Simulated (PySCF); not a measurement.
**How the electrostatic solvation energy scales with the dielectric constant**

System: F$_{2}$Mg, singlet, geometry from GFN2-xTB, which is bent and so has a large dipole (the free MgF$_{2}$ molecule is linear and has none, so these energies hold for the bent shape only). Level: PySCF with HF/6-31+G*. Sums are taken with unrounded values, so a last digit can differ.

IEF-PCM at a fixed geometry gives E(solvent) - E(gas) = -29.68 kcal/mol in methanol (ε = 32.613). Other solvents: 2-propanol (ε = 19.264), tetrahydrofuran (ε = 7.4257).

Estimate the other solvents by scaling with f(ε) = (ε - 1)/(2ε + 1) (Onsager, for a dipole).

f = 0.4774 for methanol; each estimate is -29.68 × f(ε)/0.4774.
| solvent | f(ε) | estimate (kcal/mol) | IEF-PCM run (kcal/mol) |
|---|---|---|---|
| 2-propanol | 0.4621 | -28.73 | -28.73 |
| tetrahydrofuran | 0.4054 | -25.21 | -25.19 |
The scaling leaves out higher multipoles, the cavity's shape and the solute's polarisation. Cavity and dispersion terms are in neither column.
